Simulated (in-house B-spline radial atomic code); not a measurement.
The outermost shell (largest non-relativistic mean radius) with and without relativity; Dirac values are averaged over j. Computed with a B-spline radial code for spherical atoms: non-relativistic Hartree-Fock and Dirac-Hartree-Fock, averages of the configuration (point nuclei without relativity, finite nuclei with it).

For ions that NIST doesn't list, the configuration is carried over from the isoelectronic series.

```
 ion           configuration  outermost shell  radius non-relativistic (bohr)  radius Dirac (bohr)  radius change (%)  level non-relativistic (eV)  level Dirac (eV)  spin-orbit splitting (eV)
Fl5+       [Rn] 5f14 6d7 7s2               7s                          2.3397               1.9001            -18.791                      -55.345           -70.097                          -
Mc5+       [Rn] 5f14 6d9 7s1                ?                               ?                    ?                  ?                            ?                 ?                          ?
Lv5+      [Rn] 5f14 6d10 7s1               7s                          2.3092               1.8219            -21.103                      -55.853           -73.647                          -
Ts5+      [Rn] 5f14 6d10 7s2                ?                               ?                    ?                  ?                            ?                 ?                          ?
Og5+  [Rn] 5f14 6d10 7s2 7p1               7p                           2.369               2.1829             -7.855                      -53.132           -57.532                     14.746
```

**Question.** Fill in the row of Mc5+.

**Answer.** outermost shell: 7s; radius non-relativistic (bohr): 2.3436; radius Dirac (bohr): 1.8667; radius change (%): -20.348; level non-relativistic (eV): -54.996; level Dirac (eV): -71.531.

**Question.** Fill in the row of Ts5+.

**Answer.** outermost shell: 7s; radius non-relativistic (bohr): 2.2381; radius Dirac (bohr): 1.7676; radius change (%): -21.022; level non-relativistic (eV): -57.989; level Dirac (eV): -76.443.

Time and hardware: 10 timed runs behind this needed 0.1 to 2.1 s of wall time each (median 0.92 s), on one thread (processor not recorded).
